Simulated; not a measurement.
Two structures of CH5BF2O, closed shell, reached by relaxing down either side of one saddle point (PBE0-D4/def2-TZVP). Energies are electronic, without zero-point energy. Computed with an electronic-structure code (basis: def2-TZVPP and def2-QZVPP); correlated methods freeze the cores. Extrapolation: Hartree–Fock as exp(−7.88 √X), correlation as X^−2.97. First:

| atom | x (Å) | y (Å) | z (Å) |
| --- | --- | --- | --- |
| B1 | 0.2518 | -0.6383 | -0.0625 |
| C2 | 1.0945 | 0.6413 | -0.3704 |
| F3 | -0.2665 | -1.3741 | -1.0639 |
| F4 | 0.4255 | -1.3112 | 1.0909 |
| H5 | -2.1926 | -0.2105 | -0.0972 |
| O6 | -1.5560 | 0.2061 | 0.4932 |
| H7 | 2.1002 | 0.3416 | -0.6844 |
| H8 | 1.2033 | 1.2793 | 0.5080 |
| H9 | 0.6613 | 1.2298 | -1.1806 |
| H10 | -1.7215 | -0.1639 | 1.3668 |

Second:

```
atom    x (Å)    y (Å)    z (Å)
  B1  -0.4268  -1.4158   0.7773
  C2   0.7863   1.3482  -0.6637
  F3  -0.0684  -2.0871  -0.3107
  F4   0.4640  -1.2569   1.7347
  H5  -0.2210   1.5279  -0.2872
  O6  -1.6646  -0.9118   0.9343
  H7   0.7696   0.5445  -1.4003
  H8   1.4402   1.0723   0.1635
  H9   1.1618   2.2571  -1.1328
 H10  -2.2412  -1.0785   0.1849
```

Task: Which bonds change from the first to the second?

Result: CH₃BF₂ ([CH3][B]([F])[F]) + H₂O → BHOF₂ ([OH][B]([F])[F]) + CH₄; bonds formed: B1–O6, C2–H5; bonds broken: B1–C2, H5–O6.

Task: Give the saddle point's structure and its height above each. (To be estimated.)

Result: Computed: 146.2 kJ/mol above the first and 247.1 kJ/mol above the second (CCSD(T) at an estimated basis limit (MP2 extrapolated from triple and quadruple zeta, plus CCSD(T) − MP2 in triple zeta)).
```xyz
10
angstrom
B -0.0089 -0.7485 0.3020
C 0.6826 0.7583 -0.3620
F -0.1633 -1.6596 -0.6938
F 0.7280 -1.1256 1.3600
H -0.6244 0.5644 0.1023
O -1.3841 -0.1815 0.7238
H 1.5143 0.1983 -0.7945
H 1.0811 1.4437 0.3851
H 0.2532 1.3180 -1.2004
H -2.0786 -0.5674 0.1775
```

No T1 diagnostic of these runs exceeds 0.012.

The step is the kind of ligand exchange by which a precursor binds to a hydroxyl group, or is hydrolysed, in atomic layer deposition of oxides.

Labels in which every atom is bracketed show which atoms are joined, not bond orders.

For scale, one of the runs: CCSD(T)/def2-TZVPP, 225 basis functions, launched by `dft run in.yaml --threads 4 --pin off --events-out ev --progress --plain --max-ram 9574MiB`. Hardware: 4 CPU threads of an Arm Neoverse N1, shared host. Wall time 3.1 min; peak host memory 4.1 GiB.
